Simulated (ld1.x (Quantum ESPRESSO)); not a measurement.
## Pseudopotential generation for Ni: RRKJ, revPBE, scalar-relativistic.

```
Element                 : Ni (Z = 28)
Generator               : ld1.x (Quantum ESPRESSO) 7.5
Type                    : norm-conserving RRKJ (Kleinman–Bylander form)
Functional              : revPBE
Relativity              : scalar-relativistic
Frozen core             : [Ar]
Valence charge          : 10
Reference configuration : 3d8 4s2 4p0
Partial waves           : 4p (bound, empty): rc 3.20 bohr; 3d (bound): rc 1.50 bohr; 4f channel at 0.05 Ry: rc 3.35 bohr; 4s (bound): rc 1.90 bohr
Local potential         : the s channel
Core correction         : a·sin(br)/r model core inside 1.55 bohr
```

All-electron outer shells of the reference configuration (revPBE, scalar-relativistic, ld1.x):

| shell | level (eV) | outermost node (bohr) | outermost maximum (bohr) |
| --- | --- | --- | --- |
| 3s | -111.11 | 0.30 | 0.64 |
| 3p | -71.38 | 0.27 | 0.65 |
| 3d | -8.81 | – | 0.63 |
| 4s | -5.57 | 0.92 | 2.24 |
| 4p | -1.20 | 1.00 | 3.17 |

Question: Is a potential produced?

Answer: No. ld1.x (Quantum ESPRESSO) 7.5 stopped with "compute_chi: n is too large": near the origin the numerical χ = (ε − T − V_loc)φ did not join its small-r series within 0.05 bohr.

Cost: the run behind this lasted 0.63 s of wall time on one thread (processor not recorded).
